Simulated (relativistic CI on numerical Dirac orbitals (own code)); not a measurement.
# Line list: Electric-dipole lines, Rf³¹⁺

Calculated at this level of theory: Dirac-Coulomb-Breit CI, separate exchange-only KLI orbitals for each configuration, model QED, unscaled Slater integrals (own radial code, finite nucleus).

Configuration list (outside the closed core [Kr] 4d10 4f14): 5s²5p⁶5d⁵, 5s²5p⁶5d⁴5f, 5s²5p⁵5d⁶, 5s²5p⁶5d⁴6p, 5s²5p⁶5d³5f6s, 5s²5p⁶5d³6s6p, 5s²5p⁶5d³6s², 5s²5p⁶5d²5f6s², 5s²5p⁶5d²6s²6p, 5p⁶5d⁷, 5p⁵5d⁸. Double excitations out of closed p, d and f shells are left out; levels of such configurations are missing from the list, as are those of other unlisted configurations, and high levels can miss mixing partners.

```
λ vac (nm)                 Lower                      Upper   A (s⁻¹)  log gf  S velocity/length
    5.6006   5s²5p⁶5d⁵ ²D5/2 [1]     5s²5p⁵5d⁶ ²F°7/2 [200]  1.11e+12    0.62               0.69
    5.6186   5s²5p⁶5d⁵ ²D5/2 [1]   5s²5p⁶5d⁴5f ⁴D°7/2 [198]  2.96e+12    1.05               0.68
    5.6198   5s²5p⁶5d⁵ ²D5/2 [1]   5s²5p⁶5d⁴5f ²P°3/2 [197]  4.84e+12    0.96               0.68
    5.6250   5s²5p⁶5d⁵ ²D5/2 [1]     5s²5p⁵5d⁶ ²P°3/2 [195]  4.41e+11   -0.08               0.68
    6.6771   5s²5p⁶5d⁵ ⁴G7/2 [3]   5s²5p⁶5d⁴5f ²H°9/2 [135]  8.94e+10   -0.22               0.65
    6.6833   5s²5p⁶5d⁵ ⁶S5/2 [2]   5s²5p⁶5d⁴5f ⁴D°7/2 [119]  1.64e+11   -0.06               0.67
    6.7826   5s²5p⁶5d⁵ ²G9/2 [6]  5s²5p⁶5d⁴5f ⁴I°11/2 [131]  1.85e+11    0.18               0.65
    6.7963  5s²5p⁶5d⁵ ²H11/2 [5]   5s²5p⁶5d⁴5f ⁴I°9/2 [125]  9.93e+10   -0.16               0.64
    6.8039   5s²5p⁶5d⁵ ⁶S5/2 [2]   5s²5p⁶5d⁴5f ⁴F°5/2 [109]  1.03e+11   -0.37               0.61
    6.8190   5s²5p⁶5d⁵ ⁴G7/2 [3]   5s²5p⁶5d⁴5f ⁴D°7/2 [119]  1.26e+11   -0.15               0.62
    6.8547  5s²5p⁶5d⁵ ²H11/2 [5]  5s²5p⁶5d⁴5f ²K°13/2 [118]  2.21e+11    0.34               0.64
    6.8838   5s²5p⁶5d⁵ ²D5/2 [7]   5s²5p⁶5d⁴5f ⁴G°7/2 [126]  1.22e+11   -0.16               0.64
    6.9138  5s²5p⁶5d⁵ ²H11/2 [5]  5s²5p⁶5d⁴5f ⁴H°11/2 [115]  7.24e+10   -0.21               0.60
    6.9218   5s²5p⁶5d⁵ ²D5/2 [1]    5s²5p⁶5d⁴5f ⁴G°7/2 [48]  1.76e+11    0.00               0.63
    6.9627  5s²5p⁶5d⁵ ²H11/2 [5]  5s²5p⁶5d⁴5f ⁴G°11/2 [110]  1.00e+11   -0.06               0.60
    7.0394   5s²5p⁶5d⁵ ²G9/2 [6]   5s²5p⁶5d⁴5f ⁶D°7/2 [108]  2.24e+11    0.12               0.58
    7.0553  5s²5p⁶5d⁵ ²H11/2 [5]     5s²5p⁵5d⁶ ²G°9/2 [104]  1.84e+11    0.14               0.58
    7.1350   5s²5p⁶5d⁵ ⁴G7/2 [3]      5s²5p⁵5d⁶ ⁴P°5/2 [97]  1.47e+11   -0.17               0.56
    7.1708   5s²5p⁶5d⁵ ²D5/2 [1]    5s²5p⁶5d⁴5f ⁴G°5/2 [47]  2.07e+11   -0.02               0.56
    7.2260   5s²5p⁶5d⁵ ²D5/2 [1]      5s²5p⁵5d⁶ ²P°3/2 [46]  1.33e+11   -0.38               0.56
```

Terms are leading LS components. Brackets give the number of a level in order of energy, since labels repeat. The list gives strong lines, with weight on those to low levels, among the lowest 200 of 1569 levels, so that lines to higher ones, which can be the strongest, are missing. Levels whose partners in the same complex of configurations lie outside the list can be far off, and so can their lines. Rates are taken at the computed energies, electric ones in the length gauge. A velocity-to-length ratio far from 1 marks an uncertain rate.

At this charge energies of transitions that change n are usually good to better than 1 %, and those within a shell (Δn = 0) to a few per cent. Terms inside the open d or f shell come out 10 to 20 % too wide with unscaled integrals.

LS names give the leading component of a level, which can be under half, so a name can repeat, a term be missing and a line seem to break the LS rules.

Cost: the calculation behind this took 1.5 s on one thread of Intel Xeon Platinum 8375C (Ice Lake). The host was shared with other jobs, which can slow a run.
